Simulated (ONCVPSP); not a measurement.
# nobelium, ONCV: configuration errors across variants

| Item | Value |
| --- | --- |
| Element | No (Z = 102) |
| Generator | ONCVPSP 4.0.1 |
| Type | optimised norm-conserving Vanderbilt (ONCV) |
| Functional | LDA (Perdew-Wang 92) |
| Relativity | fully relativistic |
| Frozen core | [Xe] 4f14 5d10 5f13 |
| Valence charge | 11 |
| Reference configuration | 6s2 6p6 6d1 7s1 (charge +1) |
| Partial waves | 6s+7s: rc 1.85 bohr, ncon 4, nbas 7, qcut 5.7 1/bohr, 3 projectors, debl 2.9 Ha; 6p: rc 2.20 bohr, ncon 4, nbas 7, qcut 7.2 1/bohr, 2 projectors, debl 0.5 Ha; 6d: rc 3.05 bohr, ncon 4, nbas 8, qcut 5.7 1/bohr, 2 projectors, debl 3.3 Ha |
| Local potential | polynomial inside 1.40 bohr (lpopt 5, dvloc0 3 Ha) |
| Core correction | Teter function, fcfact 4, rcfact 1.5 |

Open shells are filled in proportion to 2j + 1.

In the p channel the program set the typed energies aside and used -1.195, 0.250 Ha (j = l + 1/2; the other j can differ).

All-electron excitation energies from the reference (eV): (1) 6s2 6p6 6d1 7s2 -8.115; (2) 6s2 6p6 6d1 7s0 14.320; (3) 6s2 6p6 6d0 7s0 33.627; (4) 6s2 6p6 6d0 7s2 -3.243.

Errors AE − PS in meV (a dash: test not solved or not reliable):

```tsv
change	(1)	(2)	(3)	(4)	bound ghosts	GHOST(+) flags above zero
base	+2.7	+5.1	-96	-14	none	s, p3/2
core correction Teter function, fcfact 4, rcfact 0.98	+5.6	+15	-3.3	-4.7	none	s, p3/2
core correction Teter function, fcfact 4, rcfact 1.1	+5.6	+15	-5.2	-5.8	none	s, p3/2
core correction Teter function, fcfact 4, rcfact 1.22	+5.4	+15	-12	-7.6	none	s, p3/2
core correction Teter function, fcfact 4, rcfact 1.52	+2.2	+3.4	-109	-14	none	s, p3/2
core correction Teter function, fcfact 4, rcfact 1.64	-2.5	-12	-205	-17	none	s, p3/2
core correction Teter function, fcfact 4, rcfact 1.8	-15	-49	-384	-20	none	s, p3/2
core correction Teter function, fcfact 4, rcfact 1.86	-21	-67	-463	-22	none	s, p3/2
core correction Teter function, fcfact 4, rcfact 2.06	-51	-139	-724	-28	none	s, p3/2
```

(1) Give the same row for: core correction Teter function, fcfact 4, rcfact 1.36.

Answers

(1) +4.8, +12, -37, -11; bound ghosts: none; GHOST(+) flags above zero: s, p3/2.

Timing: 6 timed runs behind this took 6.5 to 6.6 s of wall time each (median 6.5 s), on one thread (processor not recorded).
